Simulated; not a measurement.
Reactions of C3H6Si, SMILES `[SiH3]C1C=C1`.

Gas-phase electronic energies from the program, PBE0-D4/def2-TZVP geometries. CCSD(T)/CBS adds triple-zeta CCSD(T) − MP2 to the extrapolated MP2 energy (def2 sets, frozen cores). This one scheme is used for every species. Double bonds are as drawn, so ΔE can hold a change between cis and trans. For As outer-core shells are correlated without core-valence functions, which leaves a few kJ/mol of doubt a bond. Scalar relativity is left out up to krypton. Each species was taken in one conformer, which may not be the lowest.

(1) Order these by ΔE at CCSD(T)/CBS, lowest first. (Estimate.)
A. `[SiH3]C1C=C1` + `BBN` → `BB(N)[SiH3]` + `C1=CC1`
B. `[SiH3]C1C=C1` + `C/N=C/O` → `C/N=C\[SiH3]` + `OC1C=C1`
C. `[SiH3]C1C=C1` + `[CH3][AlH][OH]` → `[CH3][AlH][O][SiH3]` + `C1=CC1`
D. `[SiH3]C1C=C1` + `N[AsH2]` → `N[AsH][SiH3]` + `C1=CC1`
E. `[SiH3]C1C=C1` + `[SiH3]S[SiH2]S` → `[SiH3]S[SiH2]S[SiH3]` + `C1=CC1`
F. `[SiH3]C1C=C1` + NH₃ → `NC1C=C1` + SiH₄

Largest T1 diagnostic: 0.014, for `BB(N)[SiH3]`.

Answers

(1) C (-1.21 eV), E (-0.82 eV), D (-0.36 eV), A (0.00 eV), F (+0.49 eV), B (+0.59 eV).

Wall times of runs on species here: PBE0-D4/def2-TZVP vibrational analysis (14 runs), 7.5 s to 3.6 min each. They ran on 2 to 4 threads of various AMD EPYC, Arm Neoverse and Intel Xeon processors (where recorded). Some shared hosts; development build.
